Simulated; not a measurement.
Tc4+, configuration [Kr] 4d3.

Calculated with a radial shooting solver on a logarithmic mesh with Libxc functionals: Dirac Kohn-Sham, OLYP, spin-unpolarised, spherical densities, point nucleus; open shells fill j = l - 1/2 first.

Energy parts (eV):
| part | energy |
|---|---|
| total | -116589.835 |
| kinetic | 121117.920 |
| electron-nucleus | -279904.274 |
| Hartree | 45704.558 |
| exchange-correlation | -3508.039 |

Orbitals (lengths in bohr, moments of r in powers of bohr; r(max) is where P^2 peaks):
| orbital | occ. | eigenvalue (eV) | <r> | r(max) |
|---|---|---|---|---|
| 1s1/2 | 2 | -20903.82 | 0.03429 | 0.02228 |
| 2s1/2 | 2 | -3025.790 | 0.1492 | 0.1263 |
| 2p1/2 | 2 | -2794.233 | 0.1271 | 0.09815 |
| 2p3/2 | 4 | -2676.014 | 0.1318 | 0.1021 |
| 3s1/2 | 2 | -566.7315 | 0.4148 | 0.3724 |
| 3p1/2 | 2 | -477.7426 | 0.4085 | 0.3593 |
| 3p3/2 | 4 | -457.9151 | 0.4190 | 0.3687 |
| 3d3/2 | 4 | -300.7148 | 0.3959 | 0.3092 |
| 3d5/2 | 6 | -296.8895 | 0.3994 | 0.3120 |
| 4s1/2 | 2 | -119.3349 | 1.043 | 0.9453 |
| 4p1/2 | 2 | -92.8348 | 1.122 | 0.9984 |
| 4p3/2 | 4 | -89.7303 | 1.148 | 1.022 |
| 4d3/2 | 3 | -49.4210 | 1.430 | 1.197 |
| 4d5/2 | 0 | -49.0298 | 1.440 | 1.205 |

The highest occupied level is 4d3/2 at -49.421 eV. The density falls to 0.001 e/bohr^3 at r = 3.03 bohr. For comparison, the ionisation energy in NIST's Atomic Spectra Database is 57 eV (theoretical). In exact Kohn-Sham theory the highest level is minus the ionisation energy, but local and semilocal functionals leave it too shallow, through self-interaction and a potential that decays too fast; potentials with the right tail come closer. Summed over all electrons, <r^2> = 22.15 bohr^2, which gives a Langevin (diamagnetic) susceptibility term of -17.5 x 10^-6 cm^3/mol.

Beside tabulated values, note that spin-unpolarised runs miss the spin-polarisation part of the exchange energy of open shells.

The run behind this needed 0.1 s on one thread of Arm Neoverse V2. The host was shared with other jobs.
